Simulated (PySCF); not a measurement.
Cost against size for one kind of job: GIAO PBE0/pcSseg-1 NMR shielding, non-relativistic, gas phase (PySCF); work: shieldings, charges and field gradients. Hardware: an Arm Neoverse V1 with one thread, no GPU (shared host). Other jobs ran on the host; a repeat could differ by tens of per cent or more.

| species (SMILES) | atoms | electrons | basis functions | SCF cycles | wall time |
| --- | --- | --- | --- | --- | --- |
| N#[C][GeH3] | 6 | 48 | 90 | 11 | 4.8 s |
| FCC=C=S | 8 | 46 | 107 | 14 | ? |
| F[Si-](F)(F)(F)F | 6 | 60 | 109 | 12 | 5.8 s |
| N#C[CH2][GeH2][Br] | 9 | 90 | 153 | 12 | ? |
| C=CC[SiH2]S[SiH3] | 16 | 72 | 173 | 12 | 22 s |
| C=C(C)[SiH2]S[SiH3] | 16 | 72 | 173 | 13 | 22 s |
| CC[C@H](C)N1CC1 | 20 | 56 | 184 | 12 | 27 s |

Problem. Estimate the withheld figures.

Solution. `FCC=C=S`: 6.8 s; `N#C[CH2][GeH2][Br]`: 16 s.

Problem. With all rows, how does the wall time grow with the number of basis functions N?

Solution. A straight line through log(time) against log(N) has slope 2.5 between N = 90 and 184, and the rows scatter about it by a factor of about 1.1 (standard error of the fit). This is a fit to these rows, whose iteration counts differ, not the method's formal scaling.

Problem. Which species took longest, and how many times the shortest run?

Solution. `CC[C@H](C)N1CC1`, at 27 s: about 5.6 times the shortest (4.8 s).
